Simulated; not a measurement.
The numbers below are computed, except where a source is named.
Question: The mean radii <r> (bohr) of the occupied orbitals of an atom or ion are listed with their occupations. Code: a radial shooting solver on a logarithmic mesh with Libxc functionals. Model: non-relativistic Kohn-Sham, TPSS, spin-polarised, spherical densities, point nucleus; meta-GGA in the generalised Kohn-Sham scheme.

orbital  occ.      <r>
1s down     1  0.01719
1s up       1  0.01719
2s up       1  0.07205
2s down     1  0.07205
2p up       3  0.06081
2p down     3  0.06081
3s up       1   0.1800
3s down     1   0.1800
3p up       3   0.1710
3p down     3   0.1710
3d up       5   0.1485
3d down     5   0.1485
4s up       1   0.3868
4s down     1   0.3868
4p up       3   0.3872
4p down     3   0.3872
4d up       5   0.3856
4d down     5   0.3855
4f up       7   0.3769
4f down     7   0.3763
5s up       1   0.7869
5s down     1   0.7853
5p up       3   0.8152
5p down     3   0.8142
5d up       4   0.8815

Name the element and its charge. Open shells, if any, are filled with parallel spins first.

Answer: Z = 88, radium, charge +16: Ra16+ in [Xe] 4f14 5d4. The 1s radius gives Z: for a bare nucleus <r> = 1.5/Z, 0.01705 bohr for Z = 88, and screening makes it slightly larger (0.01719 here). The occupations add up to 72, and the charge is Z minus that.

Cost: the run behind this took 0.23 s on one thread (processor not recorded).
